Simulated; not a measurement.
`[CH3][AlH][CH2]S` + `O[SiH2][SiH3]` → `[CH3][AlH][O][SiH2][SiH3]` + CH₃SH  (ligand exchange at the Al–C bond)

Isolated molecules relaxed with PBE0-D4/def2-TZVP; ΔE leaves out vibrations. CBS: MP2 limit from def2 TZ/QZ plus the TZ coupled-cluster correction, frozen cores. This one scheme is used for every species. DFT in def2-TZVPP. B3LYP here is the variant with VWN-RPA as its local correlation; programs differ in this. One conformer a species, not always the lowest. Close contacts that the SMILES don't draw, and that count in the energies: S···Al 2.50 Å in `[CH3][AlH][CH2]S`.

(1) Is it downhill or uphill in electronic energy at CCSD(T)/CBS, and by how much? (Best estimate.)

(2) What do these levels give: PBE-D4, PBE0-D4, B3LYP, CCSD/def2-TZVPP, CCSD(T)/def2-TZVPP, HF/CBS(def2)? (An estimate is asked.)

Largest T1 diagnostic among the species: 0.012.

Results:

(1) The program gave: Downhill: ΔE = -150.6 kJ/mol.

(2) The calculation gave: PBE-D4 -132.8, PBE0-D4 -139.6, B3LYP -156.2, CCSD/def2-TZVPP -156.6, CCSD(T)/def2-TZVPP -151.2, HF/CBS(def2) -182.0 kJ/mol.

From PBE to PBE0 (25 % exact exchange), in def2-TZVPP and without D4, ΔE moves by −6.5 kJ/mol. In def2-TZVPP, CCSD(T) changes the Hartree–Fock value by +28.4 kJ/mol (the triples alone add +5.4 kJ/mol) and MP2 changes it by +28.6 kJ/mol.

Wall-clock times of runs on species here (6 to 14 atoms): PBE-D4/def2-TZVPP single point (4 runs), 0.4 to 4.3 s each on 2 to 4 threads; CCSD(T)/def2-TZVPP single point (4 runs), 1.4 s to 18 min each on 2 to 4 threads, plus one NVIDIA H100 GPU for one of the runs. They ran on various AMD EPYC, Arm Neoverse and Intel Xeon processors. The hosts and some GPUs were shared with other jobs. The program was a development build.
